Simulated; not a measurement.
Program: an electronic-structure code. Geometries: PBE0-D4/def2-TZVP. ΔE: electronic, gas phase. CCSD(T)/CBS is the MP2 limit (def2-TZVPP, def2-QZVPP) plus CCSD(T) − MP2 in def2-TZVPP, frozen cores. DFT in def2-TZVPP. B3LYP here is the variant with VWN-RPA as its local correlation; programs differ in this. HSE06 is defined as in plane-wave codes. For Ga outer-core shells are correlated without core-valence functions, which leaves a few kJ/mol of doubt a bond. Scalar relativity is left out up to krypton. Each species was taken in one conformer, which may not be the lowest.

Reaction (redistribution): `O=C=[N][Ga]([F])[F]` + `[Cl][GaH][Cl]` → `[F][GaH][F]` + `O=C=[N][Ga]([Cl])[Cl]`

`O=C=[N][Ga]([F])[F]`:

```xyz
6

O    -0.350    2.796    0.079
C    -0.150    1.690   -0.206
N     0.075    0.567   -0.583
Ga    0.123   -1.118    0.039
F    -0.233   -1.514    1.686
F     0.535   -2.420   -1.015
```

`[Cl][GaH][Cl]`:

```xyz
4

Cl    1.972   -0.410   -0.291
Ga   -0.044    0.143    0.108
Cl   -1.517   -1.075   -0.827
H    -0.411    1.341    1.011
```

`[F][GaH][F]`:

```xyz
4

F     0.632   -1.091   -1.118
Ga   -0.102    0.012    0.011
F     1.088    0.885    0.934
H    -1.618    0.194    0.173
```

`O=C=[N][Ga]([Cl])[Cl]`:

Cartesian coordinates in Å:
```
O -0.817 0.642 -2.675
C -0.516 0.652 -1.553
N -0.217 0.743 -0.389
Ga 0.313 -0.291 0.999
Cl 0.675 0.629 2.858
Cl 0.562 -2.376 0.760
```

| level | ΔE (kJ/mol) | difference from CCSD(T)/CBS |
| --- | --- | --- |
| PBE-D4 | -11.3 | -0.6 |
| r2SCAN-D4 | -10.1 | 0.6 |
| B97M-V | -10.2 | 0.5 |
| r2SCAN0-D4 | -9.2 | 1.5 |
| HSE06-D4 | -9.7 | 1.0 |
| PBE | -9.7 | 1.0 |
| revPBE | -8.9 | 1.8 |
| r2SCAN | -9.5 | 1.2 |
| B3LYP | -9.3 | 1.4 |
| LC-ωPBE | -9.0 | 1.7 |
| RPA@PBE/def2-TZVPP | -9.9 | 0.8 |
| MP2/def2-SVP | -10.1 | 0.6 |
| HF/def2-QZVPP | -4.8 | 5.9 |
| MP2/def2-QZVPP | -11.6 | -0.9 |
| MP2/CBS(def2) | -12.1 | -1.4 |
| CCSD/CBS(def2) | -9.6 | 1.1 |
| CCSD(T)/CBS | -10.7 | 0 |

Largest T1 diagnostic among the species: 0.016.

Leaving LDA and LC-ωPBE aside and taking each functional with its dispersion term where it has one, the values, not all of them listed here, spread over 4.3 kJ/mol, from BLYP-D4 to PBE-QIDH. In def2-TZVPP, CCSD(T) changes the Hartree–Fock value by −4.7 kJ/mol (the triples alone add −1.1 kJ/mol) and MP2 changes it by −6.1 kJ/mol.

CCSD(T)/CBS has its own doubt, a few kJ/mol and more with outer-core shells, so smaller differences from it don't rank the levels.

Wall times of runs on species here (4 to 6 atoms): LC-wPBE/def2-TZVPP single point (2 runs), 0.65 to 2.4 s each on 4 threads; PBE0-D4/def2-TZVPP single point (4 runs), 0.65 to 3.7 s each on 2 to 4 threads; r2SCAN-D4/def2-TZVPP single point (4 runs), 1.4 to 7 s each on 2 to 4 threads; B97M-V/def2-TZVPP single point (4 runs), 2 to 9.5 s each on 2 to 4 threads; PBE0-D4/def2-TZVP relaxation (4 runs), 4.8 to 44 s each on 2 to 4 threads; CCSD(T)/def2-TZVPP single point (4 runs), 3.2 s to 2.5 min each on 2 to 4 threads. The processor was Arm Neoverse V2 (where recorded). Some hosts were shared with other jobs. The program was a development build.
